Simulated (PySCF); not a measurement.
# Dipole response of U(83+) (uranium, charge +83)

[He] 2s2 2p5, 2P determinant. Computed with PySCF 2.14 in an uncontracted even-tempered set (17 s from 70 bohr⁻², ratio 2.2; 10 p from 91 bohr⁻², ratio 2.2; 5 d from 350 bohr⁻², ratio 2.4; 5 f from 520 bohr⁻², ratio 2.4; 4 g from 780 bohr⁻², ratio 2.4), with the non-relativistic Hamiltonian (point nucleus). Coupled (time-dependent) response in atomic units; α is the mean over directions.

| method | mean α (bohr³) | α xx, yy, zz | C₆ (like pair) | S(−4) |
| --- | --- | --- | --- | --- |
| UHF | 5.619e-05 | 0.0001403, 1.414e-05, 1.414e-05 | 1.611e-07 | 1.339e-07 |
| PBE0 | 5.691e-05 | 0.0001424, 1.417e-05, 1.417e-05 | 1.596e-07 | 1.532e-07 |

S(−4) is the Cauchy moment in α(ω) = α(0) + S(−4) ω² + …

Spin-orbit coupling is absent.

α(iu) at UHF:

```json
{"u (hartree)": "0", "α(iu) (bohr³)": "5.618e-05"}
{"u (hartree)": "7.00", "α(iu) (bohr³)": "5.050e-05"}
{"u (hartree)": "14.0", "α(iu) (bohr³)": "3.999e-05"}
{"u (hartree)": "28.0", "α(iu) (bohr³)": "2.601e-05"}
{"u (hartree)": "42.0", "α(iu) (bohr³)": "2.026e-05"}
{"u (hartree)": "56.0", "α(iu) (bohr³)": "1.767e-05"}
{"u (hartree)": "70.0", "α(iu) (bohr³)": "1.631e-05"}
{"u (hartree)": "105", "α(iu) (bohr³)": "1.476e-05"}
{"u (hartree)": "140", "α(iu) (bohr³)": "1.403e-05"}
{"u (hartree)": "210", "α(iu) (bohr³)": "1.308e-05"}
{"u (hartree)": "350", "α(iu) (bohr³)": "1.134e-05"}
```

For an ion, C₆ is the dispersion term alone; charge-induced terms of lower order in 1/R come first.

The components differ because the open shell of this determinant is not spherical; for a pure term their mean is the scalar polarisability.

A non-relativistic calculation at this Z misses sizeable relativistic shifts. Spin-orbit coupling, absent here, splits the open shell strongly.
